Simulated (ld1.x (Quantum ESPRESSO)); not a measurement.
**Pseudopotential generation for manganese (Mn): TM, BLYP, scalar-relativistic.**

Input for ld1.x (Quantum ESPRESSO) 7.5:

```
&input
   title='Mn', zed=25., rel=1, dft='BLYP', iswitch=3,
   config='[Ar] 3d5 4s2 4p0',
   nld=3, rlderiv=1.90, eminld=-8.0, emaxld=5.0, deld=0.04
 /
 &inputp
   pseudotype=2, tm=.true., lloc=2,
   nlcc=.false.,
   file_pseudopw='Mn.UPF', file_wfcaegen='ae.wfc', file_wfcncgen='nc.wfc', file_beta='beta', file_chi='chi'
 /
3
3S  1  0   2.00   0.00  0.75  0.75  0.0
3P  2  1   6.00   0.00  1.05  1.05  0.0
3D  3  2   5.00   0.00  1.75  1.75  0.0
 &test
   configts(1)='3s2 3p6 3d5 4s2 4p0'
 /
```

Command:

```bash
ld1.x < Mn.in > Mn.out
```

The program printed (shortened: banner, matrices, multipoles, cross overlaps and the repeated all-electron block are left out):

```
Program LD1 v.7.5
     --------------------------- All-electron run ----------------------------

     Mn
     scalar relativistic calculation

     atomic number is 25.00
     dft =BLYP   lsd =0 sic =0 latt =0  beta=0.20 tr2=1.0E-14
     Exchange-correlation= BLYP
                           (   1   3   1   3   0   0   0)
     mesh =1187 r(mesh) = 100.09544 a.u. xmin = -7.00 dx = 0.01250
     1 Ry =  13.60569312 eV, c = 137.03599908

     n l     nl                  e(Ry)          e(Ha)          e(eV)
     1 0     1S 1( 2.00)      -472.7245      -236.3623     -6431.7446
     2 0     2S 1( 2.00)       -54.6806       -27.3403      -743.9681
     2 1     2P 1( 6.00)       -46.3354       -23.1677      -630.4247
     3 0     3S 1( 2.00)        -6.2906        -3.1453       -85.5874
     3 1     3P 1( 6.00)        -3.9971        -1.9985       -54.3827
     3 2     3D 1( 5.00)        -0.4897        -0.2449        -6.6632
     4 0     4S 1( 2.00)        -0.3692        -0.1846        -5.0229
     4 1     4P 1( 0.00)        -0.0954        -0.0477        -1.2979

     final scf error:  4.0E-15 reached in  36 iterations

     Etot =   -2317.215824 Ry,   -1158.607912 Ha,  -31527.327406 eV

     Ekin =    2342.918761 Ry,    1171.459380 Ha,   31877.033673 eV
     Encl =   -5530.874080 Ry,   -2765.437040 Ha,  -75251.375433 eV
     Eh   =     975.213210 Ry,     487.606605 Ha,   13268.451671 eV
     Exc  =    -104.473716 Ry,     -52.236858 Ha,   -1421.437318 eV

     normalization and overlap integrals

     s(1S/1S) =  1.000000  <r> =   0.0609  <r2> =    0.0050  r(max) =   0.0400
     s(2S/2S) =  1.000000  <r> =   0.2795  <r2> =    0.0923  r(max) =   0.2331
     s(2P/2P) =  1.000000  <r> =   0.2471  <r2> =    0.0751  r(max) =   0.1885
     s(3S/3S) =  1.000000  <r> =   0.8515  <r2> =    0.8375  r(max) =   0.7361
     s(3P/3P) =  1.000000  <r> =   0.9043  <r2> =    0.9656  r(max) =   0.7547
     s(3D/3D) =  1.000000  <r> =   1.2248  <r2> =    2.0341  r(max) =   0.7547
     s(4S/4S) =  1.000000  <r> =   3.0929  <r2> =   11.1515  r(max) =   2.5058
     s(4P/4P) =  1.000000  <r> =   4.6296  <r2> =   25.9297  r(max) =   3.4682

     ------------------------ End of All-electron run ------------------------

     --------------------- Generating NC pseudopotential ---------------------

      Generating local pot.: lloc=2, matching radius rcloc =   1.7500

      Wfc   3S  rcut= 0.745  Using Troullier-Martins method

      Wfc   3P  rcut= 1.058  Using Troullier-Martins method

     ------------------- End of pseudopotential generation -------------------

     Computing logarithmic derivative in   1.89154

       Warning: n=1, l=0 expected 0 nodes, found 1
       Setting wfc to zero for this iteration
       (This warning will only be printed once per wavefunction)

       Warning: n=2, l=1 expected 0 nodes, found 1
       Setting wfc to zero for this iteration
       (This warning will only be printed once per wavefunction)

     Message from routine run_pseudo:
     Warning: convergence not achieved
     Computing logarithmic derivative in   1.89154
     Computing the partial wave expansion
     R is outside the sphere for l=    0 j= 0.00
     R is outside the sphere for l=    1 j= 0.00
       no projector for channel:   2

     ---------------------- Testing the pseudopotential ----------------------

     Mn
     scalar relativistic calculation

     atomic number is 25.00   valence charge is 15.00
     dft =BLYP   lsd =0 sic =0 latt =0  beta=0.20 tr2=1.0E-14
     mesh =1187 r(mesh) = 100.09544 xmin = -7.00 dx = 0.01250

     n l     nl             e AE (Ry)        e PS (Ry)    De AE-PS (Ry)
     1 0     3S   1( 2.00)       -6.29056       -6.29076        0.00020
     2 1     3P   1( 6.00)       -3.99706       -3.99711        0.00006
     3 2     3D   1( 5.00)       -0.48974       -0.48974        0.00000
     2 0     4S   1( 2.00)       -0.36918       -0.34525       -0.02393  !
     3 1     4P   1( 0.00)       -0.09539       -0.08500       -0.01039  !

     eps = 1.7E-11  iter =201

     Etot =   -2317.215824 Ry,   -1158.607912 Ha,  -31527.327406 eV
     Etotps =  -204.257381 Ry,    -102.128691 Ha,   -2779.063247 eV

     Ekin =      95.990062 Ry,      47.995031 Ha,    1306.011322 eV
     Encl =    -483.630791 Ry,    -241.815396 Ha,   -6580.132131 eV
     Ehrt =     171.090876 Ry,      85.545438 Ha,    2327.809952 eV
     Ecxc =     -22.078371 Ry,     -11.039185 Ha,    -300.391536 eV
     Epseu=      34.370843 Ry,      17.185422 Ha,     467.639146 eV

     ---------------------- End of pseudopotential test ----------------------
```

Generation and configuration tests took about 7.3 s on one core of a shared server CPU.

Transferability test of the new file with ld1.x, input:

```
&input
   title='Mn', zed=25., rel=1, dft='BLYP', iswitch=2,
   config='[Ar] 3d5 4s2 4p0'
 /
 &test
   file_pseudo='Mn.UPF', nconf=8,
   configts(1)='3s2 3p6 3d5 4s2 4p0',
   configts(2)='3s2 3p6 3d5 4s1 4p0',
   configts(3)='3s2 3p6 3d5 4s0 4p0',
   configts(4)='3s2 3p6 3d4 4s0 4p0',
   configts(5)='3s2 3p6 3d4 4s2 4p0',
   configts(6)='3s2 3p6 3d6 4s1 4p0',
   configts(7)='3s2 3p6 3d5 4s0 4p1',
   configts(8)='3s2 3p6 3d6 4s0 4p0'
 /
```

```bash
ld1.x < Mn.test.in > Mn.test.out
```

Pseudopotential blocks of its output, shortened (energy terms left out; the distinct warnings before each block abridged to one line each):

```
     Warning: convergence not achieved
     Warning: n=1, l=0 expected 0 nodes, found 1
     Warning: n=2, l=1 expected 0 nodes, found 1
     ---------------------- Testing the pseudopotential ----------------------

     n l     nl             e AE (Ry)        e PS (Ry)    De AE-PS (Ry)
     1 0     3S   1( 2.00)       -6.29056       -6.29076        0.00020
     2 1     3P   1( 6.00)       -3.99706       -3.99711        0.00006
     3 2     3D   1( 5.00)       -0.48974       -0.48974        0.00000
     2 0     4S   1( 2.00)       -0.36918       -0.34525       -0.02393  !
     3 1     4P   1( 0.00)       -0.09539       -0.08500       -0.01039  !

     eps = 4.2E-12  iter =201

     Etot =   -2317.215824 Ry,   -1158.607912 Ha,  -31527.327406 eV
     Etotps =  -204.257381 Ry,    -102.128691 Ha,   -2779.063247 eV

     ---------------------- End of pseudopotential test ----------------------

          Warning: convergence not achieved
     ---------------------- Testing the pseudopotential ----------------------

     n l     nl             e AE (Ry)        e PS (Ry)    De AE-PS (Ry)
     1 0     3S   1( 2.00)       -6.89964       -6.88674       -0.01290  !
     2 1     3P   1( 6.00)       -4.60678       -4.59332       -0.01346  !
     3 2     3D   1( 5.00)       -1.09203       -1.07909       -0.01294  !
     2 0     4S   1( 1.00)       -0.87819       -0.83943       -0.03876  !
     3 1     4P   1( 0.00)       -0.53273       -0.50494       -0.02780  !

     eps = 1.2E-11  iter =201

     Etot =   -2316.598352 Ry,   -1158.299176 Ha,  -31518.926266 eV
     Etotps =  -203.671273 Ry,    -101.835637 Ha,   -2771.088844 eV
     dEtot_ae =       0.617472 Ry
     dEtot_ps =       0.586108 Ry,   Delta E=       0.031365 Ry

     ---------------------- End of pseudopotential test ----------------------

          Warning: convergence not achieved
     ---------------------- Testing the pseudopotential ----------------------

     n l     nl             e AE (Ry)        e PS (Ry)    De AE-PS (Ry)
     1 0     3S   1( 2.00)       -7.60996       -7.59002       -0.01994  !
     2 1     3P   1( 6.00)       -5.31695       -5.29570       -0.02124  !
     3 2     3D   1( 5.00)       -1.78882       -1.76770       -0.02112  !
     2 0     4S   1( 0.00)       -1.44865       -1.39650       -0.05215  !
     3 1     4P   1( 0.00)       -1.04114       -0.99407       -0.04707  !

     eps = 1.7E-11  iter =201

     Etot =   -2315.439339 Ry,   -1157.719670 Ha,  -31503.157096 eV
     Etotps =  -202.557776 Ry,    -101.278888 Ha,   -2755.938941 eV
     dEtot_ae =       1.776485 Ry
     dEtot_ps =       1.699605 Ry,   Delta E=       0.076880 Ry

     ---------------------- End of pseudopotential test ----------------------

          Warning: convergence not achieved
     ---------------------- Testing the pseudopotential ----------------------

     n l     nl             e AE (Ry)        e PS (Ry)    De AE-PS (Ry)
     1 0     3S   1( 2.00)       -8.93844       -8.92728       -0.01116  !
     2 1     3P   1( 6.00)       -6.62650       -6.61470       -0.01180  !
     3 2     3D   1( 4.00)       -3.02725       -3.00178       -0.02547  !
     2 0     4S   1( 0.00)       -2.24490       -2.19543       -0.04946  !
     3 1     4P   1( 0.00)       -1.75161       -1.68121       -0.07041  !

     eps = 9.6E-11  iter =201

     Etot =   -2313.049107 Ry,   -1156.524553 Ha,  -31470.636328 eV
     Etotps =  -200.189328 Ry,    -100.094664 Ha,   -2723.714565 eV
     dEtot_ae =       4.166717 Ry
     dEtot_ps =       4.068053 Ry,   Delta E=       0.098664 Ry

     ---------------------- End of pseudopotential test ----------------------

          Warning: convergence not achieved
     ---------------------- Testing the pseudopotential ----------------------

     n l     nl             e AE (Ry)        e PS (Ry)    De AE-PS (Ry)
     1 0     3S   1( 2.00)       -7.35861       -7.34415       -0.01447  !
     2 1     3P   1( 6.00)       -5.05019       -5.03685       -0.01334  !
     3 2     3D   1( 4.00)       -1.47869       -1.45777       -0.02093  !
     2 0     4S   1( 2.00)       -0.99301       -0.95624       -0.03677  !
     3 1     4P   1( 0.00)       -0.60912       -0.57511       -0.03401  !

     eps = 3.8E-12  iter =201

     Etot =   -2316.254326 Ry,   -1158.127163 Ha,  -31514.245548 eV
     Etotps =  -203.304179 Ry,    -101.652089 Ha,   -2766.094267 eV
     dEtot_ae =       0.961499 Ry
     dEtot_ps =       0.953202 Ry,   Delta E=       0.008296 Ry

     ---------------------- End of pseudopotential test ----------------------

          Warning: convergence not achieved
     ---------------------- Testing the pseudopotential ----------------------

     n l     nl             e AE (Ry)        e PS (Ry)    De AE-PS (Ry)
     1 0     3S   1( 2.00)       -5.98202       -5.97023       -0.01179  !
     2 1     3P   1( 6.00)       -3.69850       -3.68590       -0.01260  !
     3 2     3D   1( 6.00)       -0.24368       -0.23568       -0.00800  !
     2 0     4S   1( 1.00)       -0.30264       -0.27748       -0.02517  !
     3 1     4P   1( 0.00)       -0.06648       -0.05804       -0.00844  !

     eps = 3.4E-11  iter =201

     Etot =   -2317.239505 Ry,   -1158.619752 Ha,  -31527.649597 eV
     Etotps =  -204.301779 Ry,    -102.150889 Ha,   -2779.667308 eV
     dEtot_ae =      -0.023681 Ry
     dEtot_ps =      -0.044398 Ry,   Delta E=       0.020717 Ry

     ---------------------- End of pseudopotential test ----------------------

          Warning: convergence not achieved
     ---------------------- Testing the pseudopotential ----------------------

     n l     nl             e AE (Ry)        e PS (Ry)    De AE-PS (Ry)
     1 0     3S   1( 2.00)       -7.00207       -7.00303        0.00096
     2 1     3P   1( 6.00)       -4.70903       -4.70883       -0.00021
     3 2     3D   1( 5.00)       -1.18925       -1.18765       -0.00160
     2 0     4S   1( 0.00)       -0.93894       -0.90419       -0.03475  !
     3 1     4P   1( 1.00)       -0.58219       -0.55622       -0.02598  !

     eps = 5.5E-11  iter =201

     Etot =   -2316.247360 Ry,   -1158.123680 Ha,  -31514.150778 eV
     Etotps =  -203.330190 Ry,    -101.665095 Ha,   -2766.448163 eV
     dEtot_ae =       0.968464 Ry
     dEtot_ps =       0.927192 Ry,   Delta E=       0.041273 Ry

     ---------------------- End of pseudopotential test ----------------------

          Warning: convergence not achieved
     ---------------------- Testing the pseudopotential ----------------------

     n l     nl             e AE (Ry)        e PS (Ry)    De AE-PS (Ry)
     1 0     3S   1( 2.00)       -6.53071       -6.50286       -0.02784  !
     2 1     3P   1( 6.00)       -4.24952       -4.22034       -0.02919  !
     3 2     3D   1( 6.00)       -0.79050       -0.76754       -0.02296  !
     2 0     4S   1( 0.00)       -0.77605       -0.73356       -0.04250  !
     3 1     4P   1( 0.00)       -0.46264       -0.43590       -0.02674  !

     eps = 1.4E-10  iter =201

     Etot =   -2316.706434 Ry,   -1158.353217 Ha,  -31520.396800 eV
     Etotps =  -203.802397 Ry,    -101.901198 Ha,   -2772.872868 eV
     dEtot_ae =       0.509390 Ry
     dEtot_ps =       0.454985 Ry,   Delta E=       0.054406 Ry

     ---------------------- End of pseudopotential test ----------------------
```
